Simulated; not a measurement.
Reactions of `[AlH2][SiH2]CS[SiH3]`.

Computed with an electronic-structure code on PBE0-D4/def2-TZVP structures; ΔE is electronic, products minus reactants. CBS: MP2 limit from def2 TZ/QZ plus the TZ coupled-cluster correction, frozen cores. This one scheme is used for every species. Functionals use def2-TZVPP. B3LYP here is the variant with VWN-RPA as its local correlation; programs differ in this. Elements past krypton have def2 core potentials. For Ge, Sn outer-core shells are correlated without core-valence functions, which leaves a few kJ/mol of doubt a bond. Scalar relativity is left out up to krypton. One conformer a species, not always the lowest. Close contacts that the SMILES don't draw, and that count in the energies: S···Al 2.52 Å in `[AlH2][SiH2]CS[SiH3]`; H···Al 1.96 Å in `[AlH2][SiH2][CH2][SnH3]`.

```
                                                                       reaction  r2SCAN-D4 (kJ/mol)  PBE-D4 (kJ/mol)  CCSD/CBS(def2) (kJ/mol)  B3LYP-D4 (kJ/mol)
          `[AlH2][SiH2]CS[SiH3]` + silanol → `[AlH2][SiH2]O[SiH3]` + `CS[SiH3]`                 -53              -39                      -67                -66
  `[AlH2][SiH2]CS[SiH3]` + `C#C[SiH2]N` → `C#C[SiH2][AlH2]` + `N[SiH2]CS[SiH3]`                  41               44                       34                 34
`[AlH2][SiH2]CS[SiH3]` + `[CH3][SnH3]` → `[AlH2][SiH2][CH2][SnH3]` + `CS[SiH3]`                  14               16                        9                 16
`[AlH2][SiH2]CS[SiH3]` + `N[BH][GeH3]` → `N[SiH2]CS[SiH3]` + `[AlH2][BH][GeH3]`                 167              181                      149                160
                    `[AlH2][SiH2]CS[SiH3]` + H–F → `FCS[SiH3]` + `[AlH2][SiH3]`                 111              116                      116                104
                `[AlH2][SiH2]CS[SiH3]` + `NCN` → `NC[SiH2][AlH2]` + `NCS[SiH3]`                  78               78                       70                 70
                    `[AlH2][SiH2]CS[SiH3]` + CH₄ → `CCS[SiH3]` + `[AlH2][SiH3]`                  84               86                       71                 76
```

(1) Give the CCSD(T)/CBS values in the same order. (Best estimate.)

Largest T1 diagnostic: 0.013, for `C#C[SiH2][AlH2]`.

## Answers

(1) The program gave: -57, 39, 11, 157, 124, 75, 78 kJ/mol.

Wall times of runs on species here (2 to 14 atoms): PBE-D4/def2-TZVPP single point (19 runs), 0.2 to 6 s each on 2 to 4 threads, plus one NVIDIA H100 GPU for one of the runs; B3LYP-D4/def2-TZVPP single point (19 runs), 0.25 to 12 s each on 2 to 4 threads, plus one NVIDIA H100 GPU for one of the runs; PBE0-D4/def2-TZVP relaxation (19 runs), 0.76 s to 2.5 min each on 2 to 4 threads, plus one NVIDIA H100 GPU for one of the runs; PBE0-D4/def2-TZVP vibrational analysis (14 runs), 1.2 s to 6.6 min each on 2 to 4 threads. They ran on various AMD EPYC, Arm Neoverse and Intel Xeon processors (where recorded). Some hosts and some GPUs were shared, so the times are rough. The program was a development build.
